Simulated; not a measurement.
Harmonic frequencies (cm⁻¹) at PBE0-D4/def2-TZVP from the program: 43, 66, 111, 170, 180, 223, 275, 291, 371, 448, 504, 531, 591, 695, 773, 885, 898, 995, 1035, 1095, 1137, 1141, 1228, 1286, 1308, 1366, 1372, 1399, 1479, 1484, 1493, 1503, 1819, 1823, 3019, 3025, 3042, 3066, 3075, 3098, 3108, 3120.

Each molecule was computed in one conformer, which needn't be the lowest.

Q: Which molecule is it?
A. `[CH3][Al]([OH])[C](=N)N`
B. `[SiH3][SiH2]I`
C. `[SiH3]B1NC1[SeH]`
D. `CCC[CH](Cl)[InH2]`

A: D.

Wall times of runs on species here: PBE0-D4/def2-TZVP vibrational analysis (4 runs), 2.1 to 4.2 min each. They ran on 2 to 4 threads of various AMD EPYC and Arm Neoverse processors (where recorded), plus one NVIDIA H100 GPU for one of the runs. Some shared hosts and GPUs; development build.
